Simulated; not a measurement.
Results of a calculation; reference values are marked as such.
Rf3+, configuration [Hg] 5f14 6p5.75 7s1 6d0.25 (fractional occupations, a model configuration).

Code: a radial shooting solver on a logarithmic mesh with Libxc functionals. Model: scalar-relativistic Kohn-Sham, r2SCAN, spin-polarised, spherical densities, finite nucleus; open shells are filled with parallel spins first (spin-orbit coupling, left out, can overturn this in heavy ions); meta-GGA in the generalised Kohn-Sham scheme; Fermi nuclear charge, rms radius 5.95 fm (estimated from 0.836 A^(1/3) + 0.57 fm).

Energy parts (eV):
| part | energy |
|---|---|
| total | -1046651.52 |
| kinetic | 1309192.18 |
| electron-nucleus | -2718639.36 |
| Hartree | 378897.02 |
| exchange-correlation | -16101.35 |

Orbitals (lengths in bohr, moments of r in powers of bohr; r(90%) holds 90 % of the orbital's charge):
orbital  occ.  eigenvalue (eV)  r(90%)
1s up       1        -157838.2  0.0211
1s down     1        -157838.2  0.0211
2s up       1        -31081.67  0.0741
2s down     1        -31081.64  0.0741
2p up       3        -24493.69  0.0752
2p down     3        -24493.66  0.0752
3s up       1        -8184.406   0.180
3s down     1        -8184.396   0.180
3p up       3        -6399.625   0.194
3p down     3        -6399.615   0.194
3d up       5        -5136.226   0.184
3d down     5        -5136.208   0.184
4s up       1        -2261.054   0.373
4s down     1        -2261.013   0.373
4p up       3        -1680.033   0.414
4p down     3        -1679.991   0.414
4d up       5        -1196.116   0.437
4d down     5        -1196.069   0.437
4f up       7        -720.3338   0.436
4f down     7        -720.2924   0.436
5s up       1        -558.8070   0.742
5s down     1        -558.7241   0.742
5p up       3        -371.5554   0.852
5p down     3        -371.4939   0.852
5d up       5        -202.2268   0.998
5d down     5        -202.1465   0.997
5f up       7         -47.2385    1.46
5f down     7         -47.0123    1.45
6s up       1        -108.1092    1.62
6s down     1        -107.7777    1.62
6p up       3         -63.1867    2.06
6p down  2.75         -62.6072    2.04
6d up    0.25         -27.4942    3.14
6d down     0         -26.0434    3.09
7s up       1         -28.8435    3.80
7s down     0         -26.2738    3.85
7p up       0         -19.3308    4.63

The highest occupied level is 6d up at -27.494 eV. The electron density at the nucleus is 1.95e+07 e/bohr^3 (large components only). Spin moment in Bohr magnetons: 1.5. The density falls to 0.001 e/bohr^3 at r = 3.83 bohr. Summed over all electrons, <r^2> = 51.63 bohr^2, which gives a Langevin (diamagnetic) susceptibility term of -40.9 x 10^-6 cm^3/mol. The spin density at the nucleus is 841.9 e/bohr^3 (1s 2.1, 2s 1.5, 3s 2.5, 4s 1.3, 5s 4.7, 6s -15.6, 7s 845.4).

The run behind this needed 0.33 s on one thread (processor not recorded).
